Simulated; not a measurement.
Polarisabilities and homonuclear dispersion coefficients (atomic units). Code: a radial shooting solver on a logarithmic mesh with Libxc functionals. Model: scalar-relativistic Kohn-Sham, PBE, spin-polarised, spherical densities, finite nucleus; open shells are filled with parallel spins first (spin-orbit coupling, left out, can overturn this in heavy ions); Fermi nuclear charge, rms radius of each element as measured or else 0.836 A^(1/3) + 0.57 fm. Response by self-consistent Sternheimer equations with the Hartree and adiabatic LDA kernel, the relativistic mass of each level held fixed and spin-orbit coupling left out. For heavy and open-shell atoms this level of theory can miss by tens of per cent. "Uncoupled" leaves out the induced potential. Quadrupole and octupole values are given only where no p, d or f shell is open.

species  configuration  alpha1 (bohr^3)  alpha1, uncoupled  alpha2 (bohr^5)  alpha3 (bohr^7)     C6     C8  recommended alpha1
Pm3+          [Xe] 4f4            6.688              12.32                -                -  39.04      -                   -
Dy       [Xe] 4f10 6s2            155.3              328.3                -                -   2306      -          163 +/- 15
Mn+       [Ar] 3d5 4s1            27.15              38.14                -                -  140.8      -                   -
Pd           [Kr] 4d10            31.46              50.83            650.0             6411  227.1  10330       26.14 +/- 0.1
Bk        [Rn] 5f9 7s2            133.0              251.3                -                -   1988      -          125 +/- 25
N         [He] 2s2 2p3            8.279              10.20                -                -  28.18      -         7.4 +/- 0.2

Recommended values: Schwerdtfeger and Nagle, table of static dipole polarisabilities (2023 update), measured or computed.

Time and hardware: 6 timed runs behind this took 0.51 to 4 s of wall time each (median 1.8 s), on one thread (processor not recorded).
